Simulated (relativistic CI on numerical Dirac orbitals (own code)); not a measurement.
Inner-shell lines of Si³⁺

Calculated at this level of theory: Dirac-Coulomb-Breit CI, orbitals from a KLI potential per configuration, model QED (radiative potential, 1s self-energy scaled to tabulated hydrogen-like ionisation energies), valence Slater integrals scaled by 0.9 (own radial code, finite nucleus).

Configuration list (outside the closed core 1s2 2p6): 2s²3s, 2s3s3p, 2s3s4p, 2s²3p, 2s3p4p, 2s3p². Levels of other configurations are missing.

The table holds the strongest lines. The upper levels have an inner-shell vacancy. Auger decay, open to those above the ionisation limit, is not computed, and radiative decays to configurations outside the model are missing too. Absolute energies can be off by a few tenths of a per cent, so close lines can change order. LS names give the leading component, which can be well under half, for lower levels too. Brackets number the levels in order of energy.

| E (eV) | Upper | Lower | A (s⁻¹) | gA (s⁻¹) |
| --- | --- | --- | --- | --- |
| 161.00 | 2s3s3p ²P°1/2 [7] | 2s²3s ²S1/2 [1] | 1.00e+11 | 2.01e+11 |
| 161.03 | 2s3s3p ²P°3/2 [8] | 2s²3s ²S1/2 [1] | 1.00e+11 | 4.01e+11 |
| 162.21 | 2s3p² ²P1/2 [14] | 2s²3p ²P°3/2 [3] | 5.85e+10 | 1.17e+11 |
| 162.26 | 2s3p² ²P3/2 [15] | 2s²3p ²P°3/2 [3] | 1.46e+11 | 5.82e+11 |
| 162.27 | 2s3p² ²P1/2 [14] | 2s²3p ²P°1/2 [2] | 1.20e+11 | 2.40e+11 |
| 162.31 | 2s3p² ²P3/2 [15] | 2s²3p ²P°1/2 [2] | 3.24e+10 | 1.30e+11 |
| 163.04 | 2s3p² ²D5/2 [16] | 2s²3p ²P°3/2 [3] | 5.55e+10 | 3.33e+11 |
| 163.04 | 2s3p² ²D3/2 [17] | 2s²3p ²P°3/2 [3] | 1.20e+10 | 4.81e+10 |
| 163.10 | 2s3p² ²D3/2 [17] | 2s²3p ²P°1/2 [2] | 4.29e+10 | 1.72e+11 |
| 165.09 | 2s3p² ²S1/2 [18] | 2s²3p ²P°3/2 [3] | 4.21e+10 | 8.42e+10 |
| 165.14 | 2s3p² ²S1/2 [18] | 2s²3p ²P°1/2 [2] | 1.95e+10 | 3.89e+10 |
| 182.02 | 2s3s4p ²P°3/2 [22] | 2s²3s ²S1/2 [1] | 2.44e+10 | 9.75e+10 |
| 182.03 | 2s3s4p ²P°1/2 [23] | 2s²3s ²S1/2 [1] | 2.43e+10 | 4.86e+10 |
| 182.27 | 2s3p4p ²P3/2 [27] | 2s²3p ²P°3/2 [3] | 8.63e+09 | 3.45e+10 |
| 183.00 | 2s3p4p ²D3/2 [36] | 2s²3p ²P°1/2 [2] | 1.84e+10 | 7.36e+10 |
| 183.01 | 2s3p4p ²D5/2 [37] | 2s²3p ²P°3/2 [3] | 2.19e+10 | 1.32e+11 |
| 183.47 | 2s3p4p ²S1/2 [38] | 2s²3p ²P°3/2 [3] | 1.23e+10 | 2.47e+10 |
| 183.61 | 2s3p4p ²P3/2 [40] | 2s²3p ²P°3/2 [3] | 1.86e+10 | 7.46e+10 |
| 183.65 | 2s3p4p ²P1/2 [39] | 2s²3p ²P°1/2 [2] | 1.18e+10 | 2.35e+10 |
| 183.86 | 2s3p4p ²D5/2 [41] | 2s²3p ²P°3/2 [3] | 3.87e+09 | 2.32e+10 |

The run behind this took 0.18 s (wall time) on one thread (processor not recorded).
